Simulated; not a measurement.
Computed with an electronic-structure code on PBE0-D4/def2-TZVP structures; ΔE is electronic, products minus reactants. CCSD(T)/CBS is the MP2 limit (def2-TZVPP, def2-QZVPP) plus CCSD(T) − MP2 in def2-TZVPP, frozen cores. This one scheme is used for every species. Functionals use def2-TZVPP. For Ga outer-core shells are correlated without core-valence functions, which leaves a few kJ/mol of doubt a bond. Scalar relativity is left out up to krypton. Each species was taken in one conformer, which may not be the lowest.

Consider the ligand exchange at a Ga–C bond: `B[CH2][Ga]([CH3])[F]` + H–F → `[CH3][Ga]([F])[F]` + `BC`.

`B[CH2][Ga]([CH3])[F]`:

Cartesian coordinates in Å:
```
B 1.777 -0.782 -0.684
C 0.454 -0.548 -1.386
Ga -0.758 -0.254 0.171
C -1.104 1.285 1.314
F -1.760 -1.673 0.481
H 2.108 -1.886 -0.353
H 2.469 0.145 -0.364
H -0.014 -1.393 -1.894
H 0.350 0.392 -1.935
H -2.178 1.462 1.385
H -0.734 1.069 2.320
H -0.609 2.183 0.945
```

H–F:

Z-matrix (Å, degrees):
```
F
H 1 0.920
```

`[CH3][Ga]([F])[F]`:

Z-matrix (Å, degrees):
```
C
Ga 1 1.935
H 1 1.089 2 110.1
H 1 1.090 2 110.0 3 121.5
H 1 1.091 2 109.2 3 -119.4
F 2 1.747 1 124.7 3 -154.6
F 2 1.747 1 124.8 3 25.8
```

`BC`:

Z-matrix (Å, degrees):
```
C
B 1 1.548
H 1 1.091 2 115.2
H 1 1.105 2 103.3 3 -114.8
H 1 1.091 2 115.2 3 130.4
H 2 1.199 1 120.9 3 -157.0
H 2 1.199 1 120.9 3 26.7
```

```tsv
level	ΔE (kJ/mol)
r2SCAN-D4	-70.3
ωB97M-V	-68.4
r2SCAN	-72.0
CCSD/def2-TZVPP	-67.5
CCSD(T)/def2-TZVPP	-62.8
MP2/def2-QZVPP	-57.4
HF/CBS(def2)	-102.1
CCSD/CBS(def2)	-61.9
```

(1) What does CCSD(T)/CBS give? (Best estimate.)

Largest T1 diagnostic among the species: 0.014.

## Answers

(1) The calculation gave: -57.2 kJ/mol. The listed levels differ from it by -13.1, -11.2, -14.8, -10.3, -5.6, -0.2, -44.9, -4.7 kJ/mol.

The D4 term adds +9.6 kJ/mol with B3LYP and +5.4 kJ/mol with PBE0; it sums over pairs of atoms, weighted by their polarisabilities, and B3LYP, whose exchange is more repulsive, gets the larger term. In def2-TZVPP, CCSD(T) changes the Hartree–Fock value by +36.5 kJ/mol (the triples alone add +4.7 kJ/mol) and MP2 changes it by +39.5 kJ/mol.

B3LYP here is the variant with VWN-RPA as its local correlation; programs differ in this.

CCSD(T)/CBS has its own doubt, a few kJ/mol and more with outer-core shells, so smaller differences from it don't rank the levels.

Wall times of runs on species here (2 to 12 atoms): PBE0-D4/def2-TZVPP single point (4 runs), 0.15 to 3.3 s each on 2 to 4 threads; r2SCAN-D4/def2-TZVPP single point (4 runs), 0.5 to 4.9 s each on 2 to 4 threads; CCSD(T)/def2-QZVPP single point (2 runs), 0.75 to 6.5 s each on 2 threads, plus one NVIDIA H100 GPU for one of the runs; PBE0-D4/def2-TZVP relaxation (4 runs), 0.76 to 68 s each on 2 to 4 threads; MP2/def2-QZVPP single point (2 runs), 17 to 25 s each on 4 threads; CCSD(T)/def2-TZVPP single point (4 runs), 0.25 s to 4.4 min each on 2 to 4 threads. The processor was Arm Neoverse V2 (where recorded). Some hosts and some GPUs were shared, and the program was a development build.
